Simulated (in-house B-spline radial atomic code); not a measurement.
**RPA and G0W0 on wB97X: No²⁺**

Configuration [Rn] 5f14, mean-field start wB97X. Computed with an all-electron radial atomic-structure program (B-spline basis): all electrons, scalar-relativistic (spin-free one-electron X2C), finite nucleus, each spin shell either full or empty, empty states to l = 9 with an (l + 1/2)⁻⁴ tail; G0W0 by contour deformation at full frequency.

Without the two-electron picture change, the correlation of inner shells comes somewhat too large for so heavy an element.

Command:
```bash
python run_gw.py task.json out
```
Settings (radii: box in bohr, nucleus in fm):
```
Z                        102
electrons                100
configuration            [Rn] 5f14
hamiltonian              x2c
method                   wb97x
lmax                     9
rms_radius               5.89892
spin_polarised           False
box_radius               17.55
intervals                68
```

Time taken, with all properties: 8.6 s on 1 thread of Intel(R) Xeon(R) Platinum 8375C CPU @ 2.90GHz, on a shared host.

Energies (hartree):

```csv
term,value
mean-field total,-36601.69640
Hartree-Fock functional on these orbitals,-36588.34318
direct second order,-11.093
second-order exchange,2.6595
SOSEX correction,2.4867
```

**Question.** What is the RPA correlation energy, and what remains with SOSEX?

**Answer.** RPA gives -9.6209 hartree (-2.62 eV per electron); RPA + SOSEX gives -7.1341, and the second-order doubles -8.4339 hartree (no singles). RPA lacks exchange-type terms and so overcorrelates at short range.

Quasi-particle levels (eV):

| level | occupied | mean field | Σx - vxc | Σc | QP weight | G0W0 |
| --- | --- | --- | --- | --- | --- | --- |
| 5f | yes | -25.298 | -4.04 | ? | ? | ? |
| 7s | no | -12.313 | 0.70 | -1.14 | 0.983 | -12.755 |

G0W0 = mean field + (Σx - vxc) + Σc, with Σc (partial-wave tail included) taken at the quasi-particle energy. Only the outer levels were computed. Levels of low weight are left out.

**Question.** Where does G0W0 put 5f?

**Answer.** At -28.274 eV, with Σc = 1.06 eV and a quasi-particle weight of 0.924. The tabulated removal energy is 25.8 ± 0.4 eV (NIST, semi-empirical); the calculation leaves out spin-orbit coupling, Breit and QED terms, and what these don't explain is the method's own error.
